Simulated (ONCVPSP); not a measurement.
**Building the ONCV potential for plutonium (Pu) (Wu-Cohen, scalar-relativistic).**

```json
{"Element": "Pu", "Generator": "ONCVPSP 4.0.1", "Type": "optimised norm-conserving Vanderbilt (ONCV)", "Functional": "Wu-Cohen", "Relativity": "scalar-relativistic", "Frozen core": "[Xe] 4f14 5d10 6s2", "Valence charge": "14", "Reference configuration": "5f5.5 6p6 6d0.5 7s2", "Partial waves": "7s: rc 3.50 bohr, ncon 3, nbas 6, qcut 1.6 1/bohr, 3 projectors, debl 2.4 Ha; 6p: rc 1.95 bohr, ncon 5, nbas 9, qcut 4.2 1/bohr, 2 projectors, debl 2.1 Ha; 6d: rc 3.50 bohr, ncon 4, nbas 9, qcut 3.5 1/bohr, 3 projectors, debl 2 Ha; 5f: rc 1.15 bohr, ncon 3, nbas 6, qcut 8.6 1/bohr, 2 projectors, debl 3.5 Ha", "Local potential": "polynomial inside 0.75 bohr (lpopt 5, dvloc0 6 Ha)", "Core correction": "Teter function fitted to the true core (icmod 2), fcfact 0.6"}
```

Poles of the logarithmic derivatives, all-electron (AE) and pseudo (PS). Narrow ghost or core levels that the grid stepped over were put in at their known energies. s: poles at -1.8, 0.5, 3.1 (AE) and 0.5, 3.1 (PS) Ha. p: poles at 0.5 (AE) and 0.5 (PS) Ha. d: poles at 0.2, 2.1 (AE) and -1.8, 0.2, 2.1 (PS) Ha. f: poles at 3.5 (AE) and 3.5 (PS) Ha. Test radii: s 3.55, p 1.98, d 3.55, f 1.17 bohr.

* Ghost test: ghosts flagged at negative energy: s at -647.8 eV, s at -79.1 eV, p at -316.4 eV, d at -49.4 eV; GHOST(+) flagged for s at 146.3 eV; a true bound ghost makes a file unfit for plane-wave use
* Largest excitation error: -143 meV (all-electron minus pseudo) for 5f6 6p6 6d0 7s0, out of 4 test configurations
* rms error of d²Exc/dni dnj: 5.28 mHa without and 1.21 mHa with the model core

The ONCVPSP run behind this needed 8.2 s of wall time on one thread (processor not recorded).
